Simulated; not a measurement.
Saddle point of C₂H₈SSi, singlet (C₂H₈SSi (C[SiH](C)S) → C₂H₆SSi (C[Si](C)=S) + H₂; bonds formed: H2–H4; bonds broken: Si1–H2, S3–H4), PBE0-D4/def2-TZVP structure:

```
12
angstrom
Si 0.0420 -0.3164 -0.3879
H -0.6414 0.8769 -1.4156
S 0.2508 -1.6572 -1.8908
H -0.4395 0.0803 -1.9379
C 1.4959 0.6366 0.2569
C -1.3288 -0.4682 0.8513
H 2.0695 -0.0299 0.9107
H 2.1516 0.9383 -0.5610
H 1.1984 1.5132 0.8366
H -1.0430 -1.2405 1.5742
H -2.2503 -0.7953 0.3679
H -1.5054 0.4621 1.3957
```

Energies are electronic, without zero-point energy. Barriers and step energies count from the start structure reached by relaxing down the imaginary mode; all methods use the PBE0-D4 structures, on which another method's saddle can fall below an end. Program: an electronic-structure code. Basis: def2-TZVPP, with def2-QZVPP for the basis limit. Cores are frozen in the correlated methods. B3LYP uses VWN-RPA correlation. Extrapolation: Hartree–Fock as exp(−7.88 √X), correlation as X^−2.97.

```csv
method,barrier (eV),step energy (eV)
SPW92,?,1.305
PBE-D4,1.808,1.090
BLYP-D4,1.953,0.973
r2SCAN-D4,1.906,1.160
B97M-V,1.917,1.126
PBE0-D4,1.985,1.237
B3LYP-D4,2.084,1.114
r2SCAN0-D4,2.035,1.259
BHLYP-D4,2.296,1.273
CAM-B3LYP-D4,2.195,1.250
wB97X-V,?,1.308
wB97M-V,2.143,1.211
B2PLYP,2.118,1.139
PBE-QIDH,2.110,1.292
RPA on PBE,?,1.177
HF,2.675,1.337
MP2,2.101,1.151
CCSD,2.299,1.268
CCSD(T),2.193,1.202
```

(1) Fill in the withheld barriers. (Judge from chemistry; the value comes from the calculation.)

T1 diagnostic: at most 0.015.

Answers

(1) The calculation gives: wB97X-V 2.215; RPA on PBE 2.218; SPW92 1.670 eV. Each is the energy of the saddle less that of the start structure, by the same method.

For comparison, the barrier by CCSD(T) at an estimated basis limit (MP2 extrapolated from triple and quadruple zeta, plus CCSD(T) − MP2 in triple zeta) is 2.129 eV.

For scale, one of the runs: CCSD(T)/def2-TZVPP, 258 basis functions, launched by `dft run in.yaml --threads 4 --pin off --events-out ev --progress --plain --max-ram 9574MiB`. Hardware: 4 CPU threads of an Arm Neoverse V1, shared host. Wall time 110 s; peak host memory 5.6 GiB.
